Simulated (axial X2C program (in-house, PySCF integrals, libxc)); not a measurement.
**Low determinants of Cn⁺**

Calculated with an in-house all-electron X2C program for linear molecules (integrals from PySCF), basis dyall-cv3z (cores contracted in-house), spin-free (one-electron X2C) and two-component (2c, atomic mean-field Coulomb and Gaunt terms). Energies in eV from the lowest row of each column (rows without correlated energies are left out; n/a marks j-coupled starts, which PBE0 does not hold); electrons by l are Mulliken totals of the Hartree–Fock solution, and PBE0 can relax to another configuration under the same block occupation. Coupled cluster uses truncated natural virtuals with an MP2 remainder. Frozen shells in the correlated columns: 6 s, 5 p, 3 d, 2 f.

Spin-free determinants:

```tsv
electrons by l	M_S, M_L	HF	MP2	CCSD(T)	PBE0
s14 p30 d39 f28	1/2, 1	0.03	0.00	0.00	0.00
s14 p30 d39 f28	1/2, 2	0.02	0.00	0.00	0.09
s13 p30 d40 f28	1/2, 0	0.00	0.06	0.09	0.09
```

Two-component determinants:

```
 electrons by l  2M_J    HF   MP2  CCSD(T)  PBE0
s14 p30 d39 f28     1  0.00  0.00     0.00  0.05
s14 p30 d39 f28     3  0.07  0.02     0.03  0.00
s14 p30 d39 f28     5  0.06  0.02     0.03  0.04
```

Single determinants need not be terms or J levels, so several rows can belong to one term; PBE0 has no current term and treats spin collinearly, and Hartree–Fock breaks spherical symmetry, which spreads rows that should be degenerate. The search is wide but not exhaustive and can miss a configuration; gaps between s and d configurations can be off by some tenths of an eV with this basis and core.

The run took 3.6 min on 1 thread of Intel(R) Xeon(R) 6975P-C (Granite Rapids), on a shared host.
